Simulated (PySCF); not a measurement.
**Deprotonation enthalpy (ΔH): calculation against experiment**

Computed at ωB97X-D3(BJ)/ma-def2-TZVP // PBE0-D3(BJ)/ma-def2-SVP with PySCF (density fitting, grid level 2). The prefix ma- adds one diffuse s and one diffuse p function on all atoms but H. Thermal corrections: PBE0-D3(BJ)/ma-def2-SVP frequencies, unscaled, ideal gas at 298.15 K and 1 bar, quasi-RRHO entropy.

```tsv
molecule	computed / kJ/mol	measured / kJ/mol	difference
cyclopropanecarboxylic acid, O=C(O)C1CC1 (C4H6O2)	1449	1448	1
bromoform, BrC(Br)Br (CHBr3)	1498	1463	35
hydrogen cyanide, C#N (CHN)	1465	1466	-1
ethylene glycol, OCCO (C2H6O2)	1533	1528	5
1,4-difluorobenzene, Fc1ccc(F)cc1 (C6H4F2)	1612	1590	22
methylene fluoride, FCF (CH2F2)	1671	1628	43
```

Measured values: NIST Chemistry WebBook, evaluated or the median of agreeing entries. Evaluated proton affinities, basicities and acidities carry uncertainties of about 8 kJ/mol, some more. Mean signed difference 17.3 kJ/mol, mean absolute 17.8 kJ/mol, over these rows.

bromoform, methylene fluoride: the gap is larger than usual, and may come from another state, site, conformer or species, from the functional or basis, or from an outlying measurement.

Question: What do calculation and experiment give for `CS(=O)(=O)C(F)(F)F` (C2H3F3O2S)?

Answer: Computed 1464 kJ/mol, measured 1452 kJ/mol.

Timing: 7 timed runs behind this (inputs of 3 to 12 atoms) took 5.5 s to 22 min of wall time each (median 12 min), on one thread of various AMD EPYC and Arm Neoverse processors. The hosts were shared with other jobs.
